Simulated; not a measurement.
Initial-state core-level shifts of neutral curium when its valence configuration changes from [Rn] 5f7 6d1 7s2. Calculated with a radial shooting solver on a logarithmic mesh with Libxc functionals: Dirac Kohn-Sham, PBE, spin-unpolarised, spherical densities, point nucleus; open shells fill j = l - 1/2 first. Shifts are changes of the shell-averaged eigenvalues in eV (positive: less bound).

valence                   1s       4d       5s       5p
5f8 7s2               +4.206   +4.713   +4.682   +4.601
5f5 6d1 7s2 7p2      -14.798  -16.152  -15.859  -15.573
5f8 6d1 7s1           +4.653   +5.186   +5.164   +5.092
5f7 7s2 7p1           -2.250   -2.274   -2.278   -2.287
5f7 6d1 7s1 7p1       -1.120   -1.108   -1.109   -1.109
5f6.5 6d1 7s1.5 7p1   -3.919   -4.221   -4.187   -4.136
5f7 6d3               +1.389   +1.456   +1.470   +1.485
5f7 6d1.5 7s1.5       +0.447   +0.464   +0.467   +0.471
5f6 6d1 7s2 7p1       -6.937   -7.577   -7.489   -7.377

Run times: 10 timed runs behind this took 0.25 to 0.35 s of wall time each (median 0.26 s), on one thread (processor not recorded).
